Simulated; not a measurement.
Consider the redistribution: `COBC=O` + digermane → `O=C[BH][GeH3]` + `C[O][GeH3]`.

Computed with an electronic-structure code on PBE0-D4/def2-TZVP structures; ΔE is electronic, products minus reactants. CCSD(T)/CBS is the MP2 limit (def2-TZVPP, def2-QZVPP) plus CCSD(T) − MP2 in def2-TZVPP, frozen cores. DFT in def2-TZVPP. B3LYP here is the variant with VWN-RPA as its local correlation; programs differ in this. HSE06 is defined as in plane-wave codes. For Ge outer-core shells are correlated without core-valence functions, which leaves a few kJ/mol of doubt a bond. Scalar relativity is left out up to krypton. One conformer a species, not always the lowest.

```
             level  ΔE (kcal/mol)  difference from CCSD(T)/CBS
            PBE-D4           38.0                         -1.9
         revPBE-D4           36.7                         -3.2
           BLYP-D4           38.5                         -1.4
           ωB97X-V           39.7                         -0.2
          PBE-QIDH           40.4                          0.5
             B3LYP           41.3                          1.4
             HSE06           40.7                          0.8
RPA@PBE/def2-TZVPP           38.9                         -1.0
       HF/def2-SVP           46.7                          6.8
     CCSD/def2-SVP           45.0                          5.1
       CCSD(T)/CBS           39.9                            0
```

Largest T1 diagnostic among the species: 0.018.

The D4 term adds −0.7 kcal/mol with B3LYP and −0.4 kcal/mol with PBE0; it sums over pairs of atoms, weighted by their polarisabilities, and B3LYP, whose exchange is more repulsive, gets the larger term. From PBE to PBE0 (25 % exact exchange), in def2-TZVPP and without D4, ΔE moves by +2.3 kcal/mol. Leaving LDA and LC-ωPBE aside and taking each functional with its dispersion term where it has one, the values, not all of them listed here, spread over 5.8 kcal/mol, from revPBE-D4 to BHLYP-D4. LDA lies +1.2 kcal/mol from PBE without D4.

CCSD(T)/CBS has its own doubt, a few kJ/mol and more with outer-core shells, so smaller differences from it don't rank the levels.

Wall-clock times of runs on species here (8 to 10 atoms): revPBE-D4/def2-TZVPP single point (4 runs), 1.1 to 3 s each on 2 threads; PBE-D4/def2-TZVPP single point (4 runs), 1.5 to 3.7 s each on 2 threads; LC-wPBE/def2-TZVPP single point (3 runs), 2.3 to 4 s each on 2 threads; CCSD(T)/def2-QZVPP single point, 6.5 s on one NVIDIA H100 GPU, with 2 threads; PBE0-D4/def2-TZVP relaxation (4 runs), 9.5 s to 1.8 min each on 2 threads; PBE0-D4/def2-TZVP vibrational analysis (4 runs), 64 s to 3 min each on 2 threads. The processor was Arm Neoverse V1 (where recorded). Some hosts and some GPUs were shared with other jobs. The program was a development build.
